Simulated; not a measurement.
The potassium ion K0.5+, 18.5 electrons, occupied as [Ar] 4s(up 0.5, down 0) (fractional occupations, a model configuration).

Calculated with a radial shooting solver on a logarithmic mesh with Libxc functionals: non-relativistic Kohn-Sham, LDA (Slater exchange, Perdew-Wang correlation), spin-polarised, spherical densities, point nucleus.

Energy parts (hartree):
| part | energy |
|---|---|
| total | -598.13324 |
| kinetic | 597.11558 |
| electron-nucleus | -1419.07984 |
| Hartree | 255.42123 |
| exchange-correlation | -31.59021 |

Orbitals (lengths in bohr, moments of r in powers of bohr):
1s up: occ. 1; eigenvalue (hartree) -128.5203; <r^4> 0.0002066
1s down: occ. 1; eigenvalue (hartree) -128.5199; <r^4> 0.0002066
2s up: occ. 1; eigenvalue (hartree) -12.94410; <r^4> 0.05873
2s down: occ. 1; eigenvalue (hartree) -12.94372; <r^4> 0.05872
2p up: occ. 3; eigenvalue (hartree) -10.38893; <r^4> 0.04953
2p down: occ. 3; eigenvalue (hartree) -10.38858; <r^4> 0.04952
3s up: occ. 1; eigenvalue (hartree) -1.38680; <r^4> 5.969
3s down: occ. 1; eigenvalue (hartree) -1.38576; <r^4> 5.933
3p up: occ. 3; eigenvalue (hartree) -0.79846; <r^4> 11.19
3p down: occ. 3; eigenvalue (hartree) -0.79678; <r^4> 10.97
4s up: occ. 0.5; eigenvalue (hartree) -0.16794; <r^4> 827.8
4s down: occ. 0; eigenvalue (hartree) -0.15184; <r^4> 913.5

The highest occupied level is 4s up at -4.570 eV. The spin density at the nucleus is 0.7350 e/bohr^3 (1s 0.0081, 2s -0.0007, 3s -0.0142, 4s 0.7418), a Fermi contact field of 38.5 T. Virial ratio -V/T = 2.00170.

Run time: the run behind this needed 0.18 s of wall time on one thread (processor not recorded).
